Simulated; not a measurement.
Results at the PBE0-D4/def2-TZVP geometry: LUMO energy (ωB97M-V/def2-TZVPP) 0.38 eV; ideal-gas entropy at 298 K and 1 bar (rigid rotor, harmonic PBE0-D4/def2-TZVP) 428 J/(mol·K); LUMO energy (PBE/def2-TZVPP) -2.47 eV.

Each molecule was computed in one conformer, which needn't be the lowest.

Which molecule gave them?
A. `C[O][Mo](=[O])([Cl])([Cl])[Cl]`
B. `[CH3][Mo](=[O])(=[S])[Cl]`
C. `C[O][Mo](=[O])(=[O])[O]C`
D. `[O]=[Mo]([OH])([F])([F])[Cl]`

C. The others give `[O]=[Mo]([OH])([F])([F])[Cl]`: -2.30, 370, -5.05; `C[O][Mo](=[O])([Cl])([Cl])[Cl]`: -2.59, 427, -5.09; `[CH3][Mo](=[O])(=[S])[Cl]`: -1.52, 363, -4.24.

Wall-clock times of runs on species here: PBE0-D4/def2-TZVP vibrational analysis (4 runs), 75 s to 2.2 min each. They ran on 2 to 4 threads of various AMD EPYC, Arm Neoverse and Intel Xeon processors, plus one NVIDIA H100 GPU for 2 of the runs. Shared hosts and GPUs; development build.
